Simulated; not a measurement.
Np IV, configuration [Rn] 5f4. All-electron calculation, scalar-relativistic Kohn-Sham, RPBE, spin-polarised, spherical densities, point nucleus; open shells are filled with parallel spins first (spin-orbit coupling, left out, can overturn this in heavy ions). Program: a radial shooting solver on a logarithmic mesh with Libxc functionals.

Local quantities along the radius. ELF = 1/(1 + alpha^2) is the electron localisation function; alpha = (tau - tau_W)/tau_unif compares the Pauli kinetic energy density with that of the uniform gas (summed over spins); -r V(r) is the screened charge that the Kohn-Sham potential of spin up presents (atomic units); 4 pi r^2 rho is in e/bohr; s = |grad rho|/(2 (3 pi^2)^(1/3) rho^(4/3)) is the reduced gradient. tau is taken from the large components.

r (bohr)     ELF    alpha  -r V(r)  4 pi r^2 rho       s
0.0005381  1.000  0.01627    92.73         10.41   1.345
0.0007234  1.000  0.01794    92.59         15.51   1.126
0.0009649  1.000  0.02019    92.42         22.60  0.9649
0.001297   0.999  0.02350    92.19         32.74  0.8411
0.001744   0.999  0.02848    91.89         46.41  0.7527
0.002326   0.999  0.03606    91.49         63.35  0.6953
0.003128   0.998  0.04905    90.96         83.93  0.6625
0.004205   0.995  0.07257    90.26         105.6  0.6545
0.005653   0.986   0.1192    89.35         124.2  0.6705
0.00754    0.955   0.2171    88.21         134.1  0.7062
0.01014    0.832   0.4489    86.71         132.4  0.7454
0.01363    0.536   0.9304    84.81         122.5  0.7205
0.01818    0.339    1.395    82.48         118.7  0.5388
0.02444    0.438    1.132    79.58         136.5  0.3175
0.03286    0.683   0.6806    76.03         170.1  0.2966
0.04383    0.733   0.6032    71.86         182.8  0.4035
0.05892    0.497    1.006    66.78         158.5  0.4723
0.07922    0.365    1.319    60.93         146.7  0.2783
0.1065     0.638   0.7527    54.46         173.5  0.2267
0.1421     0.654   0.7269    47.57         159.0  0.4072
0.191      0.313    1.480    40.08         111.0  0.3600
0.2568     0.576   0.8581    32.68         123.0  0.1615
0.3425     0.700   0.6542    25.85         112.9  0.3824
0.4605     0.362    1.328    19.73         58.31  0.5438
0.6191     0.492    1.016    14.76         41.18  0.3015
0.8257     0.618   0.7855    10.80         31.86  0.4623
1.11       0.396    1.236    7.684         17.48  0.5533
1.493      0.538   0.9261    5.686         10.74  0.5464
2.007      0.599   0.8184    4.493         5.191  0.9464
2.676      0.265    1.666    3.725         1.314   1.995
3.598      0.018    7.322    3.635        0.1445   5.151
4.838      0.000    69.60    3.262      0.005778   18.26

On this mesh the ELF has minima near r = 0.018, 0.079, 0.19, 0.53, 1.1 bohr, which separate the shells, and maxima near 0.038 (0.74), 0.12 (0.71), 0.30 (0.70), 0.71 (0.64), 1.7 (0.62).

The calculation behind this needed 0.48 s (wall time) on one thread (processor not recorded).
